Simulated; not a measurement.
Correlation energies of C$_{4}$H$_{9}$ClGeO, SMILES `CC(C)(C)[O][Ge][Cl]` by basis set

```xyz
16

C    -0.868    0.508    0.994
C     0.110   -0.203    0.073
C    -0.275   -0.024   -1.387
C     0.196   -1.680    0.424
O     1.430    0.319    0.285
Ge    2.345    1.812    0.179
Cl    0.869    3.326   -0.527
H    -0.552    0.400    2.034
H    -1.865    0.074    0.893
H    -0.930    1.570    0.753
H    -1.249   -0.480   -1.578
H     0.462   -0.508   -2.033
H    -0.333    1.033   -1.649
H     0.508   -1.805    1.463
H     0.925   -2.180   -0.216
H    -0.774   -2.163    0.291
```

The species carries charge 0 and has multiplicity 1. Correlated methods include outer-core shells of Ge, which these sets cover unevenly. Scalar relativity is left out up to krypton. Geometry: relaxed with PBE0-D4/def2-TZVP. It is one conformer, not always the lowest. Frozen core, restricted reference.

| basis | HF (Eh) | MP2 corr. | CCSD corr. | (T) | CCSD(T) total |
| --- | --- | --- | --- | --- | --- |
| def2-SVP | -2765.93427 | ? | -1.16704 | -0.03601 | ? |
| def2-TZVPP | -2766.62018 | ? | -1.41303 | ? | ? |
| def2-QZVPP | -2766.68573 | ? | – | – | – |

(1) Fill in the withheld values. (An estimate is asked.)

Answers

(1) Computed: def2-SVP MP2 corr.: -1.10382; def2-SVP CCSD(T) total: -2767.13732; def2-TZVPP MP2 corr.: -1.35890; def2-TZVPP (T): -0.05987; def2-TZVPP CCSD(T) total: -2768.09308; def2-QZVPP MP2 corr.: -1.70644.

Wall-clock times of runs on this molecule (16 atoms): PBE0-D4/def2-SVP single point, 2.5 s on 4 threads; PBE0-D4/def2-QZVPP single point, 7 s on one NVIDIA H100 GPU, with 4 threads; PBE0-D4/def2-TZVP relaxation, 13 s on one NVIDIA H100 GPU, with 4 threads; PBE0-D4/def2-TZVP vibrational analysis, 2.3 min on one NVIDIA H100 GPU, with 4 threads. The processor was AMD EPYC 7R13. The hosts and some GPUs were shared, so the times are rough. The program was a development build.
